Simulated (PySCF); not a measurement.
## Levels of Fm⁷¹⁺ from EOM-EA-GCCSD

Reference: closed-shell Fm⁷²⁺, [Ar] 3d10; one electron is added. Calculated with PySCF 2.14, two-component X2C-1e with screened spin-orbit coupling, an even-tempered Gaussian basis (17 s from 9.4 bohr⁻², ratio 2.6; 15 p from 12 bohr⁻², ratio 2.6; 10 d from 12 bohr⁻², ratio 2.6; 5 f from 13 bohr⁻², ratio 2.8); frozen [Ar]; the 94 highest virtual spinors dropped; of the others 70 kept and the rest restored at second order. No Breit or QED terms. Binding energies in eV.

| level | Koopmans | second order | EOM-CCSD |
| --- | --- | --- | --- |
| 4s1/2 | 5858.3 | 5859.9 | 5859.9 |
| 4p1/2 | 5686.6 | 5688.3 | 5688.3 |
| 4p3/2 | 5160.0 | 5161.4 | 5161.4 |

Electric-dipole lines between these computed levels:

| lower | upper | ΔE (eV) | vacuum wavelength (nm) |
| --- | --- | --- | --- |
| 4s1/2 | 4p1/2 | 171.63 | 7.224 |
| 4s1/2 | 4p3/2 | 698.55 | 1.775 |

For comparison, the ionisation energy of Fm⁷¹⁺ is 5860 ± 60 eV (theoretical estimate listed by NIST; NIST Atomic Spectra Database, ionization energies).

Cost: the PySCF run behind this took 11 s of wall time on one thread of Arm Neoverse V2. The host was shared with other jobs. Work shared with other runs, such as the integrals, isn't counted.
